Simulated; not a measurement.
`CC[N](C)[GaH][Cl]` and `CC[N](C)[GaH][CH3]` differ in one atom or group.

PBE0-D4/def2-TZVP geometries, multiplicity 1. Each molecule was computed in one conformer, which needn't be the lowest.

Scalar relativity is left out up to krypton.

| property | `CC[N](C)[GaH][Cl]` |
| --- | --- |
| size of the dipole moment (ωB97M-V/def2-TZVPP) / D | 2.50 |
| size of the dipole moment (PBE/def2-TZVPP) / D | 2.61 |
| LUMO energy (PBE/def2-TZVPP) / eV | -1.52 |
| LUMO energy (B3LYP/def2-TZVPP) / eV | -1.02 |
| HOMO–LUMO gap (ωB97M-V/def2-TZVPP) / eV | 9.76 |
| HOMO energy (PBE0/def2-TZVPP) / eV | -6.60 |

Question: Give the same properties after the change, and the shifts. (Estimate.)

Answer: The calculation gave: 
```csv
property,`CC[N](C)[GaH][CH3]`,shift
size of the dipole moment (ωB97M-V/def2-TZVPP) / D,0.61,-1.89
size of the dipole moment (PBE/def2-TZVPP) / D,0.79,-1.82
LUMO energy (PBE/def2-TZVPP) / eV,-1.19,0.33
LUMO energy (B3LYP/def2-TZVPP) / eV,-0.69,0.33
HOMO–LUMO gap (ωB97M-V/def2-TZVPP) / eV,9.61,-0.15
HOMO energy (PBE0/def2-TZVPP) / eV,-6.14,0.46
```

With PBE0 the HOMO rises by 0.46 eV and the LUMO rises by 0.34 eV, so the gap narrows by about 0.12 eV. PBE moves the HOMO by 0.43 eV and ωB97M-V by 0.46 eV. Dipoles are sizes alone; their direction can turn.

B3LYP here is the variant with VWN-RPA as its local correlation; programs differ in this.

Positive LUMOs are unbound, so they and the gaps depend on the basis.

Wall times of runs on species here (15 to 18 atoms): B97M-V/def2-TZVPP single point, 11 s; PBE0-D4/def2-TZVPP single point (2 runs), 11 to 13 s each; wB97M-V/def2-TZVPP single point (2 runs), 12 to 15 s each; PBE0-D4/def2-TZVP relaxation (2 runs), 52 to 70 s each. They ran on one NVIDIA H100 GPU, with 2 threads of AMD EPYC 7R13 (where recorded). Some hosts and some GPUs were shared with other jobs. The program was a development build.
